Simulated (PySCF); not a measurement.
**Correlation energy of As- (arsenic, charge -1)**

[Ar] 3d10 4s2 4p4, high-spin 3P determinant. Computed with PySCF 2.14 in x2c-TZVPPall with one added diffuse shell each of s, p, d type (7s6p5d1f, 57 functions), with the spin-free X2C one-electron Hamiltonian (Gaussian nucleus). Frozen: [Ne]; 24 electrons correlated.

| level | correlation energy (mhartree) |
| --- | --- |
| CCSD | -349.89 |
| (T) | -10.41 |
| CCSD(T) | -360.30 |

Diagnostics: T1 = 0.0084, D1 = 0.0299, largest double amplitude 0.048.

Task: Is a single reference adequate?

Result: Yes, within this model without spin-orbit coupling: T1 lies below 0.03 and no double amplitude reaches 0.07.

This basis was not built for core-valence correlation, so the inner-shell part is incomplete.
